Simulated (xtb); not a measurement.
xtb input:

```bash
xtb mol.xyz --gfn 2 --sp --chrg 1 --uhf 1
```
mol.xyz:
```
3

Se     0.02874849    -0.02298349     0.37505081
F      0.60122254     1.12803781    -0.69220991
F     -0.70982796    -1.04121128    -0.72464871
```

Problem. What final total energy does it print?

Solution. -12.07907 Eh (GFN2-xTB).
